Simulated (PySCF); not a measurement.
Input for PySCF:
```python
from pyscf import gto, scf, dft

mol = gto.Mole()
mol.atom = '''
    F    -0.00000000   -0.00000000   -1.04610145
    Cl    0.00000000    0.00000000    0.55381842
'''
mol.basis = 'aug-cc-pvdz'
mol.charge = 1
mol.spin = 1
mol.verbose = 4
mol.build()

mf = dft.UKS(mol)
mf.xc = 'pbe0'
mf.kernel()
```

Question: What <S^2> does PBE0/aug-cc-pVDZ in PySCF give?

Answer: 0.753

Question: Give the Mulliken (on the basis functions themselves) charges in atom order at the level PBE0/aug-cc-pVDZ.

Answer: F1 -0.14, Cl2 1.14

Question: Give the total energy at the level PBE0/aug-cc-pVDZ.

Answer: -559.263032 Ha

Question: What is the computed nuclear repulsion energy (PBE0/aug-cc-pVDZ)?

Answer: 50.6051 Eh

These values belong to the state on which the SCF converged, which isn't shown to be the lowest.
